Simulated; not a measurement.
Consider the ligand exchange at a B–Se bond: `C[Se]B(O)O` + H₂Te → `OB(O)[TeH]` + `C[SeH]`.

Isolated molecules relaxed with PBE0-D4/def2-TZVP; ΔE leaves out vibrations. CCSD(T)/CBS adds triple-zeta CCSD(T) − MP2 to the extrapolated MP2 energy (def2 sets, frozen cores). Elements past krypton have def2 core potentials. For Se, Te outer-core shells are correlated without core-valence functions, which leaves a few kJ/mol of doubt a bond. Scalar relativity is left out up to krypton. One conformer a species, not always the lowest.

```csv
level,ΔE (eV)
HF/def2-QZVPP,0.25
CCSD/CBS(def2),0.24
```

**Question.** What does CCSD(T)/CBS give? (Estimate.)

**Answer.** Computed: +0.23 eV. The listed levels differ from it by 0.02, 0.01 eV.

Largest T1 diagnostic among the species: 0.012.

CCSD(T)/CBS has its own doubt, a few kJ/mol and more with outer-core shells, so smaller differences from it don't rank the levels.

Wall-clock times of runs on species here (3 to 7 atoms): CCSD(T)/def2-QZVPP single point, 3 s; PBE0-D4/def2-TZVP vibrational analysis (3 runs), 1.5 to 92 s each. They ran on 2 threads (processor not recorded). The program was a development build.
